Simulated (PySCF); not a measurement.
## Structure from 2D NMR

Compound of formula C₆HF₅. Correlations simulated from computed shifts and couplings:

HSQC (one-bond C–H):
```
  δH     δC  1J(C,H) (Hz)
6.87  104.6           177
```

HMBC (two and three bonds, |J| ≥ 2.5 Hz):
```
  δH         δC [abs. J in Hz]
6.87  153.5 [6.6], 144.8 [9.5]
```

Carbons without hydrogens: δ 153.5, 150.1, 144.8.

[PySCF 2.14: PBE0-D3(BJ)/def2-SVP geometry; couplings computed with B3LYP/pcJ-1 (spin–dipole term only in couplings to heteroatoms); shielding tensors at PBE0/pcSseg-1 (GIAO); one computed conformer; no solvent; averaged over atoms made equivalent by symmetry, fast rotation or ring inversion; no relativistic terms]

Shifts are taken against calculated references (same method and geometry level): 1H and 13C against TMS.

Exchangeable hydrogens are left out of these lists, and C,H couplings along chains are those of one rotamer, so weak HMBC peaks may be missing or extra.

Which molecule is this?

Answers

`Fc1cc(F)c(F)c(F)c1F`.

Mapped SMILES: `[F:1][c:2]1[cH:3][c:4]([F:5])[c:6]([F:7])[c:8]([F:9])[c:10]1[F:11]`. Hydrogens are named by the atom that carries them.

δC 153.5 is C2/C4, an aromatic carbon bearing fluorine. δC 150.1 is C8, an aromatic carbon bearing fluorine. δC 144.8 is C6/C10, an aromatic carbon bearing fluorine. δC 104.6 is C3, an aromatic CH (δH 6.87). HMBC from δH 6.87 reaches the proton-free carbons C2/C4, C6/C10.

The shifts were computed for this structure.

Common functionals overestimate the size of one-bond C–F couplings by tens of Hz; these are unscaled. Shifts are as computed. Against solution values, carbons near 30 ppm lie about +2 ppm off and those near 130 ppm about +5 ppm. Of 1211 compounds with measured shifts, 218 miss one by over three times the rms of a fit or turn the order of signals round; such compounds aren't used in these exercises.

Wall time of the runs with 12 atoms in the input: PBE0/pcSseg-1 NMR shielding, 15 s; B3LYP/pcJ-1 indirect spin-spin coupling, 41 s. They ran on 2 threads of AMD EPYC 7R13. The times give a sense of scale, and aren't a controlled comparison. The hosts were shared, so the times are rough.
